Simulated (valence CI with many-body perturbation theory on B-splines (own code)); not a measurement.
Md29+: what each term of the Hamiltonian does

Computed by configuration interaction combined with many-body perturbation theory (CI+MBPT): four valence electrons over a frozen Dirac-Fock core [Xe] 4f14, radial functions for each j: 9 s, 9 p, 10 d, 8 f, 5 g, 3 h, 1 i, with the one-electron correlation potential Σ1 (screened to all orders), the two-electron term Σ2, the three-electron term Σ3, Breit, model QED; selected single and double excitations, second order for the rest (own B-spline code, finite nucleus).

The last digits are not significant, and no measured levels were compared; by estimate large intervals hold to a few tenths of a per cent, small ones and those within an open d or f shell to about a per cent. Only levels of the ground parity were solved; by the run's estimate the other parity begins above the list, which can be wrong where configurations are misplaced.

Each rung adds one term. CI alone is the Dirac-Coulomb CI over the frozen core; QED comes last and gives the full result, which names the levels. Energies are above (5d3/2^4) J=0 on the same rung, in eV.

Levels are named by their leading jj configuration (3d3/2^4 stands for four electrons in 3d with j = 3/2), which in mixed levels can hold well under half, so a name can repeat and another be missing. Letters in brackets count levels of one name in rising energy.

```csv
Level,CI alone,Σ1,Σ2,Σ3,Breit,QED,Full
(5d3/2^3 5d5/2) J=1,17.687,+0.1967,+0.0695,+0.0424,-0.2948,+0.0473,17.748
(5d3/2^3 5d5/2) J=4,21.486,+0.2015,-0.1793,-0.0094,-0.3295,+0.0474,21.217
(5d3/2^3 5d5/2) J=2,21.895,+0.2069,-0.0894,-0.0009,-0.3181,+0.0490,21.742
(5d3/2^3 5d5/2) J=3,22.869,+0.2058,-0.1894,-0.0232,-0.3181,+0.0484,22.592
(5d3/2^2 5d5/2^2) J=0 [a],37.796,+0.3935,+0.2286,+0.0005,-0.5789,+0.0943,37.934
(5d3/2^2 5d5/2^2) J=2 [a],37.946,+0.3888,+0.0937,+0.0300,-0.5789,+0.0932,37.973
(5d3/2^2 5d5/2^2) J=4 [a],39.020,+0.3981,-0.0235,+0.0307,-0.6168,+0.0949,38.904
(5d3/2^2 5d5/2^2) J=3 [a],39.302,+0.3974,-0.0316,+0.0037,-0.6022,+0.0948,39.164
(5d3/2^2 5d5/2^2) J=5,40.818,+0.3990,-0.2086,-0.0056,-0.6316,+0.0943,40.465
(5d3/2^2 5d5/2^2) J=1,41.550,+0.4003,+0.0265,-0.0191,-0.5962,+0.0951,41.457
(5d3/2^2 5d5/2^2) J=6,41.962,+0.4016,-0.3165,+0.0052,-0.6557,+0.0945,41.491
(5d3/2^2 5d5/2^2) J=3 [b],42.645,+0.3965,-0.1381,-0.0347,-0.6064,+0.0942,42.356
(5d3/2^2 5d5/2^2) J=4 [b],43.113,+0.4011,-0.1683,-0.0732,-0.6280,+0.0950,42.740
(5d3/2^2 5d5/2^2) J=2 [b],43.204,+0.4001,-0.0730,-0.0404,-0.6086,+0.0951,42.978
(5d3/2^2 5d5/2^2) J=2 [c],46.334,+0.3995,+0.1136,-0.0752,-0.5924,+0.0951,46.274
(5d3/2^2 5d5/2^2) J=4 [c],47.929,+0.4038,-0.2608,-0.0824,-0.6136,+0.0956,47.472
(5d3/2^2 5d5/2^2) J=2 [d],51.023,+0.4086,-0.1536,-0.1479,-0.6003,+0.0966,50.627
(5d3/2^2 5d5/2^2) J=0 [b],55.012,+0.4205,+0.0444,-0.1702,-0.5993,+0.0992,54.807
(5d3/2 5d5/2^3) J=4 [a],59.197,+0.5901,+0.1558,-0.0111,-0.8929,+0.1414,59.180
```

The middle columns are the shifts that each term adds.

Question: How does the ionisation energy move along the ladder, and which term matters most?

Answer: CI alone 882.79, + Σ1 885.22, + Σ2 886.95, + Σ3 886.95, + Breit 886.28, + QED 886.37 eV. The largest step is Σ1, 2.43 eV. NIST lists 885 ± 4 eV (theoretical).

Time and hardware: the run behind this needed 1.9 min of wall time on one thread of Intel Xeon 6975P-C (Granite Rapids). The host was shared, so the time is rough.
